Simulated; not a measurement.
Program: an electronic-structure code. Geometries: PBE0-D4/def2-TZVP. ΔE: electronic, gas phase. CCSD(T)/CBS is the MP2 limit (def2-TZVPP, def2-QZVPP) plus CCSD(T) − MP2 in def2-TZVPP, frozen cores. Functionals use def2-TZVPP. Elements past krypton have def2 core potentials. For Te outer-core shells are correlated without core-valence functions, which leaves a few kJ/mol of doubt a bond. One conformer a species, not always the lowest.

Reaction (cleavage of the Si–Si bond): `F[SiH2][SiH]1C[SiH2]1` + H₂Te → `F[SiH2][TeH]` + `C1[SiH2][SiH2]1`

```
             level  ΔE (kJ/mol)
         r2SCAN-D4        -50.1
           ωB97X-V        -50.9
           ωB97M-V        -54.6
               PBE        -46.1
SCS-MP2/def2-TZVPP        -56.5
    MP2/def2-QZVPP        -61.9
      HF/CBS(def2)        -61.4
     MP2/CBS(def2)        -64.2
```

Problem. What does CCSD(T)/CBS give? (An estimate is asked.)

Solution. The calculation gave: -54.3 kJ/mol. The listed levels differ from it by 4.2, 3.4, -0.3, 8.2, -2.2, -7.6, -7.1, -9.9 kJ/mol.

Largest T1 diagnostic among the species: 0.013.

From PBE to PBE0 (25 % exact exchange), in def2-TZVPP and without D4, ΔE moves by −3.5 kJ/mol.

CCSD(T)/CBS has its own doubt, a few kJ/mol and more with outer-core shells, so smaller differences from it don't rank the levels.

Wall-clock times of runs on species here (3 to 12 atoms): PBE0-D4/def2-TZVPP single point (4 runs), 0.25 to 3.7 s each on 2 to 4 threads; PBE0-D4/def2-TZVP vibrational analysis (3 runs), 1.5 to 73 s each on 2 threads. They ran on AMD EPYC 7B13 or Arm Neoverse V2 (where recorded). Some hosts were shared with other jobs. The program was a development build.
